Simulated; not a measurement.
Reactions of AlH$_{8}$NSi$_{2}$ (`[AlH2][N]([SiH3])[SiH3]`).

Isolated molecules relaxed with PBE0-D4/def2-TZVP; ΔE leaves out vibrations. CCSD(T)/CBS adds triple-zeta CCSD(T) − MP2 to the extrapolated MP2 energy (def2 sets, frozen cores). This one scheme is used for every species, atoms too. Open shells (•) are unrestricted, without spin–orbit coupling. Spin–orbit coupling would lower the free atoms: a little for Al, Si. For Ge outer-core shells are correlated without core-valence functions, so the limit isn't a true one: a few kJ/mol of doubt a bond, and 10 to 20 or more in all where bonds break to atoms. Scalar relativity is left out up to krypton. Each species was taken in one conformer, which may not be the lowest. Close contacts that the SMILES don't draw, and that count in the energies: H···Al 2.01 Å in `[AlH2][S][AlH][SiH3]`.

(1) Order these by ΔE at CCSD(T)/CBS, lowest first. (Best estimate.)
A. `[AlH2][N]([SiH3])[SiH3]` + `BN[SiH3]` → `BN([SiH3])[SiH3]` + `[AlH2][NH][SiH3]`
B. `[AlH2][N]([SiH3])[SiH3]` → Al• + 8 H• + N• + 2 Si•
C. `[AlH2][N]([SiH3])[SiH3]` + `[CH3][GeH2][Cl]` → `[CH3][GeH]([SiH3])[Cl]` + `[AlH2][NH][SiH3]`
D. `[AlH2][N]([SiH3])[SiH3]` + `O[SiH2][AlH2]` → `[AlH2][O][SiH2][AlH2]` + `[SiH3]N[SiH3]`
E. `[AlH2][N]([SiH3])[SiH3]` + `[SiH3][AlH][SH]` → `[AlH2][S][AlH][SiH3]` + `[SiH3]N[SiH3]`
F. `[AlH2][N]([SiH3])[SiH3]` + `OB(O)O` → `OB(O)O[SiH3]` + `[AlH2][NH][SiH3]`

Largest T1 diagnostic: 0.018, for Al•.

## Answers

(1) D (-52.8 kJ/mol), F (-35.0 kJ/mol), E (-21.9 kJ/mol), A (+13.1 kJ/mol), C (+36.2 kJ/mol), B (+3641.9 kJ/mol).

Wall times of runs on species here (7 to 12 atoms): PBE0-D4/def2-TZVP relaxation (13 runs), 8.5 s to 2.3 min each; PBE0-D4/def2-TZVP vibrational analysis (12 runs), 32 s to 4.4 min each. They ran on 2 to 4 threads of various AMD EPYC, Arm Neoverse and Intel Xeon processors (where recorded). Some hosts were shared, and the program was a development build.
